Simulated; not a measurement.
trans-Si(OMe2)2Cl4 (C4H12Cl4O2Si). The state is a singlet with charge 0. Geometry r2SCAN-D4/def2-SVP, basis def2-TZVP.

```xyz
23

Si   -0.0459    0.0389    0.0537
O    -0.1023    1.6368   -1.1097
C    -0.1590    1.5515   -2.5460
C     0.2910    2.9436   -0.6495
H    -0.5621    0.5675   -2.8007
H     0.8523    1.6733   -2.9626
H    -0.8316    2.3452   -2.9039
H     1.3273    3.1468   -0.9594
H    -0.4029    3.6770   -1.0867
H     0.2100    2.9466    0.4408
O    -0.0186   -1.5339    1.2512
C     1.1310   -2.3907    1.3845
C    -1.2211   -2.1399    1.7619
H     2.0062   -1.8178    1.0663
H     1.0019   -3.2812    0.7509
H     1.2214   -2.6705    2.4448
H    -1.4805   -3.0163    1.1489
H    -1.0343   -2.4300    2.8066
H    -2.0146   -1.3894    1.7119
Cl    1.7603    0.7691    1.0217
Cl   -1.8412   -0.7007   -0.9273
Cl    1.1766   -1.0178   -1.4083
Cl   -1.2639    1.0920    1.5109
```

```csv
run,HOMO (eV),LUMO (eV)
A,-6.19,-1.25
B,-5.87,-1.56
C,-7.23,-0.58
D,-7.45,-0.39
E,-8.43,0.52
```

Single mean-field runs in def2-TZVP are fitted with def2-universal-jkfit.

The runs used BHLYP, PBE, PBE0, r2SCAN, r2SCAN0. Estimate which is which.

A r2SCAN (0 % exact exchange); B PBE (0 % exact exchange); C PBE0 (25 % exact exchange); D r2SCAN0 (25 % exact exchange); E BHLYP (50 % exact exchange). Exact exchange lowers occupied and raises empty levels; among semilocal functionals meta-GGAs tend to open the gap a little, and such runs are hard to tell apart. The gap grows from 4.31 eV (PBE) to 8.95 eV (BHLYP).

Timing: 5 timed runs behind this (inputs of 23 atoms) took 2.3 to 3.5 s of wall time each (median 2.7 s), on one NVIDIA H100 GPU, with 2 threads of AMD EPYC 7R13. For example: r2SCAN-D4/def2-TZVP single point, 3.5 s. Launch command: `dft run in.yaml --threads 2 --pin off --events-out ev --progress --plain --max-ram 22528MiB --backend cuda --devices 0, --max-vram 18GiB`. The hosts and some GPUs were shared, and the program was a development build.
